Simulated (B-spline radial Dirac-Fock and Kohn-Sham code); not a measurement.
## X-ray form factors of fermium in several charge states

Method: Dirac-Fock orbitals of the configuration average with a finite nucleus. Computed with a radial finite-basis atomic code.

Configurations: Fm⁹⁶⁺ [He] 2s2; Fm⁹⁸⁺ 1s2; Fm⁹⁹⁺ 1s1. The first column is f₀ of Fm⁹⁶⁺, the others are differences from it.

```
s (Å⁻¹)  Fm⁹⁶⁺  Δ Fm⁹⁸⁺  Δ Fm⁹⁹⁺
      0  4.000   -2.000   -3.000
    0.1  4.000   -2.000   -3.000
    0.2  3.998   -1.998   -2.998
    0.3  3.996   -1.996   -2.996
    0.4  3.993   -1.993   -2.993
    0.5  3.989   -1.990   -2.989
    0.7  3.979   -1.980   -2.979
    0.9  3.965   -1.967   -2.966
    1.1  3.948   -1.951   -2.949
    1.4  3.916   -1.922   -2.919
```
